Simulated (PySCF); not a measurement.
Structure problem from calculated spectra and properties.

Formula: C6H13Cl.

| Property | Result |
| --- | --- |
| 13C NMR | chemical shifts (computed TMS as zero) by class: 77.3 (1 C), 39.5 (1 C), 35.8 (1 C), 24.0 (1 C), 15.8 (1 C), 15.3 (1 C) ppm [GIAO PBE0/pcSseg-1] |
| 1H NMR | chemical shifts (computed TMS as zero) by class: 3.54 (1 H), 1.68 (1 H), 1.66 (1 H), 1.48 (1 H), 1.25 (3 H), 1.15 (3 H), 1.02 (3 H) ppm [GIAO PBE0/pcSseg-1] |
| UV, strongest line | among the 6 lowest singlet transitions: S3 at 7.91 eV (157 nm, f = 0.017) [TDDFT PBE0/def2-SVPD] |
| Polarisability | 86.9 au [PBE0/def2-SVPD] |
| NMR, other nuclei | isotropic shieldings of nuclei other than C and H, by class: 868 (1 Cl) ppm [GIAO PBE0/pcSseg-1] |
| Rotational structure | rotational constants A, B, C: 2.797, 1.491, 1.244 GHz [GFN2-xTB] |
| Dipole | 2.07 D [PBE0/def2-SVPD] |

The electronic properties come from PySCF, for the isolated species, density fitting. Levels stand in brackets. NMR shifts are as computed; neighbouring signals can stand in another order in a measured spectrum. Isolated species at its GFN2-xTB geometry (one conformer only). NMR values are class means; diastereotopic atoms form classes of their own.

Q: What is the compound? Reason from the data.

A: Numbering: `[CH3:1][CH2:2][C@H:3]([Cl:4])[CH:5]([CH3:6])[CH3:7]`. Its formula, C6H13Cl, gives 0 degrees of unsaturation, so no ring and no π bond. 6 carbons fall into 6 classes; from least to most shielded: sp3 C–Cl carbon [C3] (77.3 ppm), sp3 CH carbon [C5] (39.5 ppm), chain CH2 carbon [C2] (35.8 ppm), methyl carbon [C6] (24.0 ppm), methyl carbon [C7] (15.8 ppm), methyl carbon [C1] (15.3 ppm). Hydrogen classes from least to most shielded: 1 H on an sp3 C–Cl carbon, C3 (3.54 ppm), 1 H on a chain CH2 carbon, C2 (1.68 ppm), 1 H on an sp3 CH carbon, C5 (1.66 ppm), 1 H on a chain CH2 carbon, C2 (1.48 ppm), 3 H on a methyl carbon, C1 (1.25 ppm, a mean of values up to 1.0 ppm apart in this geometry), 3 H on a methyl carbon, C6 (1.15 ppm, a mean of values up to 0.7 ppm apart in this geometry), 3 H on a methyl carbon, C7 (1.02 ppm, a mean of values up to 0.8 ppm apart in this geometry). The other shieldings belong to: 868 ppm, alkyl chlorine [Cl4]. The optimised geometry has point group C1 and is an asymmetric top. Structure: `CC[C@H](Cl)C(C)C` (3-chloro-2-methylpentane). Computed isomers that give other values at the same levels: `CC(C)[C@H](C)CCl` (13C chemical shifts (computed TMS as zero) by class: 52.3 (1 C), 46.2 (1 C), 36.6 (1 C), 24.0 (1 C), 19.6 (1 C), 16.7 (1 C) ppm). The assignments are read from this structure; whether some other isomer fits the data as well wasn't checked. The mirror image fits equally.

Shape of the structure used: `[CH3:1][CH2:2][C@H:3]([Cl:4])[CH:5]([CH3:6])[CH3:7]`: C1–C2–C3–Cl4 -68°, C2–C3–C5–C6 -173°.

Wall time of the runs with 20 atoms in the input: PBE0/pcSseg-1 NMR shielding (2 runs), 31 to 39 s each; TDDFT PBE0/def2-SVPD, 49 s. They ran on one thread of Arm Neoverse V1 or Intel Xeon Platinum 8488C. This isn't a like-for-like benchmark. The hosts were shared with other jobs, which can slow a run.
